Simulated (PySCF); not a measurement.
## 29Si shieldings along a series

GIAO PBE0/pcSseg-1 on GFN2-xTB geometries (PySCF 2.14.0 with density-fitted response routines, gas phase, non-relativistic):

| SMILES | Hirshfeld charge (e) of Si | σ(Si) (ppm) |
| --- | --- | --- |
| CNCC1=C[SiH2]C=CO1 | 0.317 | 431.4 |
| CCC1=C[Si@H](C)C=CO1 | 0.348 | 406.8 |
| CCC1=C(OC)[SiH2]C=CO1 | 0.299 | 436.1 |
| NCCC1=C[SiH2]C=CO1 | 0.317 | 431.3 |
| CCC1=C[SiH2]CCO1 | 0.321 | 417.2 |
| CCC1=CO[SiH2]C=CO1 | 0.396 | 372.5 |
| O=CCC1=C[SiH2]C=CO1 | 0.326 | 431.1 |
| CC(=O)C1=C[SiH2]C=CO1 | 0.332 | 429.7 |
| CCC1=C(SC)[SiH2]C=CO1 | 0.305 | 431.3 |
| CCC1=C[Si@H](F)C=CO1 | 0.405 | 378.1 |
| CCC1=C[SiH2]C=CO1 | 0.316 | 431.1 |

**Question.** Fit σ(Si) as a line in the Hirshfeld charge of Si. How well does it hold?

**Answer.** σ = 626.0 − 621.8 x, with x in e; correlation -0.96, rms deviation 5.9 ppm, largest 10.1 ppm at `CC(=O)C1=C[SiH2]C=CO1`. A charge says how many electrons sit at the atom, not how easily they circulate, so such a line holds only within like compounds.

**Question.** A further member, `CCC1=C[SiH2]C=COC1`, has x = 0.317. What does the line predict, and what does the calculation give?

**Answer.** The line gives 428.9 ppm; the calculation 416.3 ppm, a difference of -12.6 ppm, outside the usual scatter of the fit.

Run times: 12 timed runs behind this (PBE0/pcSseg-1 NMR shielding; inputs of 17 to 22 atoms) needed 27 s to 1.8 min of wall time each (median 35 s), on one thread of Intel Xeon 6975P-C or Intel Xeon at 2.7 GHz. The hosts were shared, so the times are rough.
